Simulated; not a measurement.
All-electron atom: Rf I in [Rn] 5f14 6d1 7s2 7p1 (not the ground configuration). Calculated with a radial shooting solver on a logarithmic mesh with Libxc functionals: scalar-relativistic Kohn-Sham, LDA (Slater exchange, Perdew-Zunger correlation), spin-polarised, spherical densities, point nucleus; open shells are filled with parallel spins first (spin-orbit coupling, left out, can overturn this in heavy ions).

Unscreened Slater integrals over Kohn-Sham orbitals (eV). They are taken over the spin-up orbitals.

integral     value
F0(7p,7p)   5.1111
F2(7p,7p)   2.7338
F0(7p,6d)   6.1898
F2(7p,6d)   2.2812
G1(7p,6d)   1.6647
G3(7p,6d)   1.1536
F0(7p,7s)   5.9898
G1(7p,7s)   2.9106
F0(7p,5f)   6.7136
F2(7p,5f)  0.79028
G2(7p,5f)  0.18797
G4(7p,5f)  0.16596
F0(6d,6d)   9.7023
F2(6d,6d)   4.9266
F4(6d,6d)   3.2015
F0(6d,7s)   8.5441
G2(6d,7s)   3.5165
F0(6d,5f)   12.559
F2(6d,5f)   3.3641
F4(6d,5f)   1.6393
G1(6d,5f)   1.5115
G3(6d,5f)   1.1793
G5(6d,5f)  0.90064
F0(7s,7s)   7.8841
F0(7s,5f)   10.080
G3(7s,5f)  0.46469
F0(5f,5f)   26.294
F2(5f,5f)   13.079
F4(5f,5f)   8.5752
F6(5f,5f)   6.3134

Derived for the open shells (J is the average intra-shell exchange parameter used in DFT+U). 6d: Racah B = F2/49 - 5 F4/441 = 0.06424 eV, C = 35 F4/441 = 0.2541 eV, C/B = 3.96, F4/F2 = 0.650, J = (F2 + F4)/14 = 0.5806 eV. 7p: J = F2/5 = 0.5468 eV.

The run behind this took 0.42 s of wall time on one thread (processor not recorded).
